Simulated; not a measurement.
The nickel ion Ni2+, 26 electrons, occupied as [Ne] 3s1 3p6 3d8 4p1 (not the ground configuration).

All-electron calculation, non-relativistic Kohn-Sham, PBE, spin-unpolarised, spherical densities, point nucleus. Program: a radial shooting solver on a logarithmic mesh with Libxc functionals.

Energy parts (hartree):
| part | energy |
|---|---|
| total | -1502.74246 |
| kinetic | 1501.67949 |
| electron-nucleus | -3560.19372 |
| Hartree | 617.37960 |
| exchange-correlation | -61.60782 |

Orbitals (lengths in bohr, moments of r in powers of bohr; r(90%) holds 90 % of the orbital's charge):
orbital,occ.,eigenvalue (hartree),r(90%)
1s,2,-299.7458,0.0976
2s,2,-36.53500,0.384
2p,6,-32.04933,0.354
3s,1,-5.06667,1.11
3p,6,-3.68752,1.19
3d,8,-1.38503,1.52
4p,1,-0.64404,3.96

The highest occupied level is 4p at -17.525 eV. Summed over all electrons, <r^2> = 21.60 bohr^2, which gives a Langevin (diamagnetic) susceptibility term of -17.1 x 10^-6 cm^3/mol. Virial ratio -V/T = 2.00071. The electron density at the nucleus is 1.486e+04 e/bohr^3.

Run time: the run behind this needed 0.07 s (wall time) on one thread (processor not recorded).
